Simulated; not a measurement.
Results of a calculation; reference values are marked as such.
All-electron atom: Ra14+ in [Xe] 4f14 5d6.

Code: a radial shooting solver on a logarithmic mesh with Libxc functionals. Model: scalar-relativistic Kohn-Sham, r2SCAN, spin-polarised, spherical densities, finite nucleus; open shells are filled with parallel spins first (spin-orbit coupling, left out, can overturn this in heavy ions); meta-GGA in the generalised Kohn-Sham scheme; Fermi nuclear charge, rms radius 5.7211 fm.

Energy parts (eV):
part                       energy
total                  -677731.21
kinetic                 782960.73
electron-nucleus      -1685726.73
Hartree                 236678.42
exchange-correlation    -11643.62

Orbitals (lengths in bohr, moments of r in powers of bohr; <r^-3> diverges for s and p1/2):
1s down: occ. 1; eigenvalue (eV) -104493.3; <r^2> 0.0002964; <1/r> 113.5; <r> 0.01457
1s up: occ. 1; eigenvalue (eV) -104493.3; <r^2> 0.0002964; <1/r> 113.5; <r> 0.01457
2s up: occ. 1; eigenvalue (eV) -19442.95; <r^2> 0.004451; <1/r> 26.74; <r> 0.06119
2s down: occ. 1; eigenvalue (eV) -19441.72; <r^2> 0.004451; <1/r> 26.74; <r> 0.06119
2p up: occ. 3; eigenvalue (eV) -16426.18; <r^-3> 39430; <r^2> 0.003897; <1/r> 22.83; <r> 0.05640
2p down: occ. 3; eigenvalue (eV) -16425.18; <r^-3> 39430; <r^2> 0.003896; <1/r> 22.83; <r> 0.05639
3s up: occ. 1; eigenvalue (eV) -5021.582; <r^2> 0.02848; <1/r> 9.901; <r> 0.1577
3s down: occ. 1; eigenvalue (eV) -5021.350; <r^2> 0.02848; <1/r> 9.901; <r> 0.1577
3p up: occ. 3; eigenvalue (eV) -4170.704; <r^-3> 9426; <r^2> 0.03009; <1/r> 8.785; <r> 0.1610
3p down: occ. 3; eigenvalue (eV) -4170.379; <r^-3> 9425; <r^2> 0.03008; <1/r> 8.785; <r> 0.1610
3d up: occ. 5; eigenvalue (eV) -3378.777; <r^-3> 1085; <r^2> 0.02501; <1/r> 8.182; <r> 0.1463
3d down: occ. 5; eigenvalue (eV) -3377.994; <r^-3> 1085; <r^2> 0.02501; <1/r> 8.181; <r> 0.1463
4s up: occ. 1; eigenvalue (eV) -1423.367; <r^2> 0.1329; <1/r> 4.299; <r> 0.3433
4s down: occ. 1; eigenvalue (eV) -1422.446; <r^2> 0.1330; <1/r> 4.296; <r> 0.3435
4p up: occ. 3; eigenvalue (eV) -1143.367; <r^-3> 2422; <r^2> 0.1534; <1/r> 3.827; <r> 0.3676
4p down: occ. 3; eigenvalue (eV) -1142.602; <r^-3> 2418; <r^2> 0.1534; <1/r> 3.825; <r> 0.3677
4d up: occ. 5; eigenvalue (eV) -842.5621; <r^-3> 252.2; <r^2> 0.1687; <1/r> 3.455; <r> 0.3829
4d down: occ. 5; eigenvalue (eV) -841.5881; <r^-3> 252.0; <r^2> 0.1686; <1/r> 3.454; <r> 0.3828
4f up: occ. 7; eigenvalue (eV) -518.0679; <r^-3> 54.86; <r^2> 0.1743; <1/r> 3.101; <r> 0.3850
4f down: occ. 7; eigenvalue (eV) -516.8847; <r^-3> 54.97; <r^2> 0.1734; <1/r> 3.105; <r> 0.3843
5s up: occ. 1; eigenvalue (eV) -481.0658; <r^2> 0.5768; <1/r> 1.922; <r> 0.7195
5s down: occ. 1; eigenvalue (eV) -475.9515; <r^2> 0.5722; <1/r> 1.936; <r> 0.7164
5p up: occ. 3; eigenvalue (eV) -394.1817; <r^-3> 568.5; <r^2> 0.7076; <1/r> 1.695; <r> 0.7961
5p down: occ. 3; eigenvalue (eV) -388.2114; <r^-3> 577.4; <r^2> 0.7035; <1/r> 1.704; <r> 0.7934
5d up: occ. 5; eigenvalue (eV) -294.5428; <r^-3> 52.46; <r^2> 0.9182; <1/r> 1.456; <r> 0.9042
5d down: occ. 1; eigenvalue (eV) -288.1051; <r^-3> 52.95; <r^2> 0.9187; <1/r> 1.459; <r> 0.9038
6s up: occ. 0; eigenvalue (eV) -223.6410; <r^2> 2.000; <1/r> 1.014; <r> 1.342
6s down: occ. 0; eigenvalue (eV) -219.2728; <r^2> 2.048; <1/r> 0.9972; <r> 1.359
6p up: occ. 0; eigenvalue (eV) -191.2157; <r^-3> 190.3; <r^2> 2.484; <1/r> 0.8989; <r> 1.495
6p down: occ. 0; eigenvalue (eV) -187.9701; <r^-3> 181.0; <r^2> 2.554; <1/r> 0.8802; <r> 1.518

The highest occupied level is 5d down at -288.11 eV. The spin density at the nucleus is -65.83 e/bohr^3 (1s -0.73, 2s -21.39, 3s 5.42, 4s 33.76, 5s -82.89). The density falls to 0.001 e/bohr^3 at r = 2.05 bohr.

Time and hardware: the run behind this needed 0.29 s (wall time) on one thread (processor not recorded).
